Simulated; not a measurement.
Process, species as SMILES: [OH][Na] (NaOH) -> [OH][Na] (NaOH) as doublet, charge +1 + e-

Wanted: adiabatic ionisation energy (electronic), in eV. Conventions: non-relativistic; no spin-orbit coupling; open shells spin-unrestricted; LANL2DZ with its own core potentials from Na on; no dispersion term unless named. Ab initio and DFT rows: single points at B3LYP-D3(BJ) geometries. The spin state of an ion or metal species was assumed, not searched.

```tsv
species	coefficient	E at B3LYP/LANL2DZ, Eh	E at PBE/def2-TZVPD, Eh
[OH][Na] (NaOH)	-1	-76.03924	-237.96818
[OH][Na] (NaOH) as doublet, charge +1	+1	-75.76736	-237.67438
```

 1 Eh = 27.2114 eV.

Task: Work the quantity out at each level.

Result: 
- B3LYP/LANL2DZ: the sum of coefficient times E is 0.27188 Eh, or 7.398 eV. Result: 7.40 eV.
- PBE/def2-TZVPD: the sum of coefficient times E is 0.29380 Eh, or 7.995 eV. Result: 7.99 eV.
